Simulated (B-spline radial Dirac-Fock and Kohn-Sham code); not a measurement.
# Th⁷⁸⁺: scattering cross sections and density moments

System: thorium as Th⁷⁸⁺, [Ne] 3s2.

Calculated with a radial B-spline solver, using relativistic Hartree-Fock (Dirac-Fock) wave functions, averaged over the configuration.

| Quantity | Value |
| --- | --- |
| Sum of ⟨r⟩ | 0.7444 bohr |
| Sum of ⟨r²⟩ | 0.07507 bohr² |
| Sum of ⟨1/r⟩ | 469.67 per bohr |
| Langevin diamagnetic susceptibility | -0.0595 × 10⁻⁶ cm³/mol |
| Lamb shielding (α²/3)Σ⟨1/r⟩ | 8337 ppm |

Coherent scattering is the Thomson cross section weighted by f₀², without anomalous dispersion; incoherent scattering is Klein-Nishina weighted by S. The Lamb formula is the non-relativistic shielding expression. Electron correlation is left out. A dash stands where the photon energy is too low for the impulse approximation behind that column.

| hν (keV) | coherent (b) | incoherent (b) | incoherent per electron (b) |
| --- | --- | --- | --- |
| 2 | 95.68 | – | – |
| 8.0478 | 93.97 | – | – |
| 17.4793 | 87.84 | – | – |
| 20 | 85.68 | – | – |
| 30 | 76.04 | – | – |
| 50 | 57.22 | 1.718 | 0.143 |
| 500 | 2.348 | 3.025 | 0.252 |
| 1000 | 0.6543 | 2.390 | 0.199 |

Incoherent scattering overtakes coherent scattering between 50 and 500 keV.
